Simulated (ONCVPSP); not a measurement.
## silicon (Si): ONCV pseudisation with LDA (Perdew-Zunger), scalar-relativistic reference atom.

Input for ONCVPSP 4.0.1:

```
# ATOM AND REFERENCE CONFIGURATION
# atsym  z   nc   nv     iexc    psfile
  Si 14.00    3    2        3      upf
#
#   n    l    f
    1    0    2.00
    2    0    2.00
    2    1    6.00
    3    0    2.00
    3    1    2.00
#
# PSEUDOPOTENTIAL AND OPTIMIZATION
# lmax
    2
#
#   l,   rc,      ep,       ncon, nbas, qcut
    0    1.25    0.00    4    7    4.80
    1    2.25    0.00    5    8    3.10
    2    2.35    0.44    4    7    4.20
#
# LOCAL POTENTIAL
# lloc, lpopt,  rc(5),   dvloc0
    4    5    0.90    0.00
#
# VANDERBILT-KLEINMAN-BYLANDER PROJECTORs
# l, nproj, debl
    0    3    1.90
    1    2    2.00
    2    1    3.50
#
# MODEL CORE CHARGE
# icmod, fcfact, rcfact
    0    0.00    0.00
#
# LOG DERIVATIVE ANALYSIS
# epsh1, epsh2, depsh
   -2.00    5.00    0.02
#
# OUTPUT GRID
# rlmax, drl
    6.00    0.01
#
# TEST CONFIGURATIONS
# ncnf
    4
# nvcnf
#   n    l    f
    2
    3    0    2.00
    3    1    1.00
#
    2
    3    0    2.00
    3    1    0.00
#
    2
    3    0    1.00
    3    1    0.00
#
    2
    3    0    0.00
    3    1    4.00
#
```

Command:

```bash
oncvpsp.x < Si.dat > Si.out
```

Resulting log (shortened: citation, most of the input echo, consistency checks and plot data are left out):

```
ONCVPSP  (Optimized Norm-Conservinng Vanderbilt PSeudopotential)
scalar-relativistic version 4.0.1

#   n    l    f        energy (Ha)
    1    0    2.00    -6.5357528E+01
    2    0    2.00    -5.0983852E+00
    2    1    6.00    -3.5132518E+00
    3    0    2.00    -3.9999499E-01
    3    1    2.00    -1.5319675E-01

Reference configufation results
  iterations    24
  all-electron total energy (Ha)   -2.88819811D+02

Begin loop to  construct optimized pseudo wave functions
and semi-local pseudopoentials for all angular momenta

   Wellstate for l =  0  n =  4
     eigenvalue =   1.5000
     asymptotic potential =   2.0000
     half-point radius =  2.6600

   Wellstate for l =  0  n =  5
     eigenvalue =   3.4000
     asymptotic potential =   3.9000
     half-point radius =  2.9153

Calculating optimized projector #   1

 for l=   0

    Fraction of norm inside rc  0.111702
    Optimizing pswf for qcut=   4.80 a_B^-1,  ecut=  11.51 Ha

optimize: ERROR ps0norm > uunorm, code will stop
```

The run stopped because the continuity conditions at rc already need more norm inside rc than the all-electron wave has, so norm conservation cannot be met.

The run took about 0.18 s on one core of a shared server CPU.
